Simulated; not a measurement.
Two structures of C₂H₇InO, closed shell, reached by relaxing down either side of one saddle point (PBE0-D4/def2-TZVP). Energies are electronic, without zero-point energy. Basis: def2-TZVPP and def2-QZVPP; cores frozen in the correlated methods. Filled d shells of the heavier atoms are correlated. Core potentials replace the inner electrons of the atoms past krypton. The def2 sets are not built for correlating such inner shells, so the correlated values are less sure here. Extrapolation: Hartree–Fock as exp(−7.88 √X), correlation as X^−2.97. First:

```
11
angstrom
In 0.0893 -0.0120 -0.2286
O 0.7024 -0.5823 -2.0525
C 0.4741 2.0758 0.0172
H 0.9441 2.4536 -0.8904
C -0.7555 -1.6060 0.9369
H 0.5634 -1.5128 -2.2391
H -0.4552 2.6190 0.1955
H 1.1372 2.2478 0.8664
H -1.1243 -1.2505 1.8988
H 0.0044 -2.3704 1.1095
H -1.5798 -2.0624 0.3862
```

Second:

```xyz
11
angstrom
In -0.3198 0.2764 0.5783
O 0.7510 -0.1900 -1.6991
C 0.5921 2.0084 0.1167
H 1.1557 0.6544 -1.3838
C -0.7959 -1.7202 1.1130
H 0.4149 -0.0354 -2.5861
H 0.0760 2.5403 -0.6899
H 0.7734 2.6775 0.9588
H -1.1269 -1.7753 2.1503
H 0.0790 -2.3563 0.9736
H -1.5994 -2.0799 0.4682
```

(1) Which bonds change from the first to the second?

(2) Give the saddle point's structure and its height above each. (To be estimated.)

No T1 diagnostic of these runs exceeds 0.016. The restricted Hartree–Fock reference is unstable towards an unrestricted one at one or more of these structures.

Answers

(1) C₂H₇InO ([CH3][In]([CH3])[OH]) → C₂H₅In ([CH2][In][CH3]) + H₂O; bonds formed: O2–H4; bonds broken: In1–O2, C3–H4.

(2) By the calculation: 2.338 eV above the first and 0.150 eV above the second (CCSD(T) at an estimated basis limit (MP2 extrapolated from triple and quadruple zeta, plus CCSD(T) − MP2 in triple zeta)).
```
11
angstrom
In -0.2094 0.2148 0.5382
O 0.8296 -0.1103 -1.5504
C 0.5495 2.0212 -0.1039
H 0.9465 0.9391 -1.2716
C -0.8217 -1.7448 1.0898
H 0.6223 -0.2566 -2.4772
H -0.2800 2.6747 -0.4015
H 1.1425 2.5304 0.6608
H -1.1898 -1.7723 2.1150
H 0.0257 -2.4240 0.9854
H -1.6152 -2.0724 0.4154
```

Labels in which every atom is bracketed show which atoms are joined, not bond orders.

For scale, one of the runs: CCSD(T)/def2-TZVPP, 241 basis functions, launched by `dft run in.yaml --threads 8 --pin off --events-out ev --progress --plain --max-ram 19148MiB`. Time: 2.4 min of wall clock on 8 CPU threads of an Arm Neoverse N1; the host was shared. Peak host memory: 5.2 GiB.
